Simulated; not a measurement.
Nudged elastic band run: AlClHSe

Input file:

```yaml
crystal:
  periodic: [false, false, false]
  atoms:
    - { symbol: Cl, position_ang: [-2.585793, -0.229427, -0.242512] }
    - { symbol: Al, position_ang: [-0.702, 0.63504, 0.190139] }
    - { symbol: Se, position_ang: [1.169255, -0.71341, -0.186419] }
    - { symbol: H, position_ang: [2.118538, 0.307788, 0.238792] }
magnetization:
  spin_polarized: true
  initial_magnetization: 1
basis:
  gaussian: { orbitals: def2-SVP }
hamiltonian:
  xc: hf
neb:
  order_check: false
  images: 5
  f_tol: 0.05
  max_iterations: 60
  final_atoms:
    - { symbol: Cl, position_ang: [-2.03851214, 0.26731018, -0.02874276] }
    - { symbol: Al, position_ang: [0.06065944, 0.16012469, 0.06136732] }
    - { symbol: Se, position_ang: [1.08145916, -1.81163962, -0.58593468] }
    - { symbol: H, position_ang: [0.89639354, 1.38419575, 0.55331012] }
  initial_path:
    images:
      - { positions_ang: [[-2.585793, -0.229427, -0.242512], [-0.702, 0.63504, 0.190139], [1.169255, -0.71341, -0.186419], [2.118538, 0.307788, 0.238792]] }
      - { positions_ang: [[-2.51488908, -0.14762637, -0.20921256], [-0.60233297, 0.56698106, 0.17204308], [1.23909562, -0.83566952, -0.22533142], [1.87812642, 0.41630583, 0.2625009]] }
      - { positions_ang: [[-2.44398515, -0.06582575, -0.17591312], [-0.50266593, 0.49892213, 0.15394715], [1.30893624, -0.95792904, -0.26424383], [1.63771484, 0.52482366, 0.2862098]] }
      - { positions_ang: [[-2.37308123, 0.01597488, -0.14261368], [-0.4029989, 0.43086319, 0.13585123], [1.37877687, -1.08018856, -0.30315625], [1.39730326, 0.63334149, 0.3099187]] }
      - { positions_ang: [[-2.2615582, 0.09975331, -0.10465671], [-0.24844612, 0.34061702, 0.11102326], [1.27967096, -1.32400558, -0.39741572], [1.23033335, 0.88362624, 0.39104918]] }
      - { positions_ang: [[-2.15003517, 0.18353174, -0.06669974], [-0.09389334, 0.25037086, 0.08619529], [1.18056506, -1.5678226, -0.4916752], [1.06336344, 1.133911, 0.47217965]] }
      - { positions_ang: [[-2.03851214, 0.26731018, -0.02874276], [0.06065944, 0.16012469, 0.06136732], [1.08145916, -1.81163962, -0.58593468], [0.89639354, 1.38419575, 0.55331012]] }
```

Command:

```bash
$ dft run input.yaml --threads 1 --pin off --max-ram 2048MiB --backend cpu --events-out ev --progress --plain --runs-dir out
```

Output, in part (warnings, iteration lines, the closing report on the highest movable image, with atoms numbered from 0):

```
NEB end point (image 0): max|allowed force component| = 1.773e-2 eV/Å (the criterion of neb.relax_end_points is 1.000e-2)
NEB end point (image 6): max|allowed force component| = 3.623e-3 eV/Å (the criterion of neb.relax_end_points is 1.000e-2)
NEB iter   1: max|band force component| = 2.419e0 eV/Å  barrier→ = 1.5820 eV  barrier← = 1.9939 eV  Δτ_max = 0.1989 Å  (710 SCF iters)
NEB iter   2: max|band force component| = 3.934e-1 eV/Å  barrier→ = 1.5491 eV  barrier← = 1.9610 eV  CI = image 3  Δτ_max = 0.0262 Å  (250 SCF iters)
NEB iter   3: max|band force component| = 2.296e-1 eV/Å  barrier→ = 1.5344 eV  barrier← = 1.9463 eV  CI = image 3  Δτ_max = 0.0116 Å  (223 SCF iters)
NEB iter   4: max|band force component| = 7.063e-2 eV/Å  barrier→ = 1.5325 eV  barrier← = 1.9444 eV  CI = image 3  Δτ_max = 0.0025 Å  (219 SCF iters)
NEB iter   5: max|band force component| = 7.314e-3 eV/Å  barrier→ = 1.5324 eV  barrier← = 1.9443 eV  CI = image 3  Δτ_max = 0.0000 Å  (660 SCF iters)
Total energy: -84392.36324363 eV, -3101.3621460052 hartree
Atom 0 at    -2.425567     0.148571    -0.096706 Å, force    -0.004944    -0.000598     0.000602 eV/Å
Atom 1 at    -0.340920     0.224054     0.061572 Å, force     0.006181     0.002350    -0.001304 eV/Å
Atom 2 at     1.466461    -1.054863    -0.287316 Å, force     0.000626     0.002106     0.001107 eV/Å
Atom 3 at     1.300026     0.682229     0.322451 Å, force    -0.001862    -0.003858    -0.000406 eV/Å
Dipole moment:    -0.098504     0.208065     0.070000 e Å
```

The run converged. A vibrational analysis at the climbing image gives one clearly imaginary mode, 1850i cm⁻¹: a first-order saddle point.

Final band (atoms are numbered from 1 in the order of the input):

```csv
image,path coordinate (Å),energy (eV),Se3–H4 (Å),Al2–H4 (Å)
0,0.00,0.00,1.46,2.84
1,0.42,0.15,1.46,2.46
2,0.85,0.63,1.50,2.05
3,1.27,1.53,1.85,1.72
4,1.73,0.59,2.40,1.59
5,2.19,-0.17,2.94,1.56
6,2.64,-0.41,3.40,1.56
```

Time of the run: 71 s on 1 thread of AMD EPYC 7R43 64-Core Processor (Zen 3), with other jobs on the host, peak memory 0.24 GiB.
